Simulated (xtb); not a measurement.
FIn, triplet, geometry from GFN2-xTB (such geometries of metal compounds can be far from the true shape) (the spin is typed, not shown lowest).

Input for xtb:
```
$ xtb mol.xyz --gfn 2 --uhf 2 --etemp 5000 --json

# file mol.xyz
2

In    -0.00000000    -0.00000000    -0.34490450
F      0.00000000     0.00000000     1.87781337
```

Task: Give the dipole moment at the level GFN2-xTB (xtb).

Result: 1.19 D

Task: Estimate the partial charges in atom order that GFN2-xTB returns for this input.

Result: In1 0.09, F2 -0.09

Task: What is the computed total energy (a free energy at this electronic temperature) (GFN2-xTB)?

Result: -5.827289 Ha
